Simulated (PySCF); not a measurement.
An unknown shows these calculated signals:

¹H NMR (400 MHz, computed): δ 5.69 (m, 1H), 5.68 (m, 1H), 1.29 (s, 9H).

¹³C{¹H} NMR (computed): δ 169.1 (C), 155.4 (C), 141.4 (C), 123.7 (CH2), 38.0 (C), 31.4 (CH3).

PySCF calculation with geometry from GFN2-xTB and GIAO PBE0/pcSseg-1 shieldings; gas phase, fast rotation and ring inversion assumed for equivalent nuclei, non-relativistic, one computed conformer.

δ = σ(ref) − σ, references computed at the same level: TMS for ¹H and ¹³C.

Which of these does the molecule contain: a tert-butyl group, a non-aromatic C=C double bond, an ester, an aldehyde, a CH3CH2 unit?

Results:


- A tert-butyl group: yes (δC 31.4, 38.0; δH 1.29 (s)).
- A non-aromatic C=C double bond: yes.
- An ester: no.
- An aldehyde: no.
- A CH3CH2 unit: no.

The data belong to SMILES C=C(C(F)=C(F)F)C(C)(C)C, C8H11F3; they needn't prove each group on their own.

Carbon signals by region: 1 in the far downfield region (above 160 ppm), 3 in the sp2 and nitrile region (100–160 ppm), 2 below 50 ppm. Above 160 ppm: 169.1, fully substituted alkene carbon.

Splittings by ¹⁹F in the carbon and heteronuclear signals aren't shown, as no couplings were computed. Shifts are as computed. Against solution values, carbons near 30 ppm lie about +3 ppm off and those near 130 ppm about +5 ppm. Of 1211 compounds with measured shifts, 218 miss one by over three times the rms of a fit or turn the order of signals round; such compounds aren't used in these exercises. Multiplicities follow the n + 1 count of equivalent neighbours, as no J values were calculated; m marks all less simple cases, F and P coupling included.

The PBE0/pcSseg-1 NMR shielding run behind this (22 atoms in its input) needed 92 s of wall time on one thread of Arm Neoverse N1, with a peak memory of 1.1 GiB. The host was shared with other jobs.
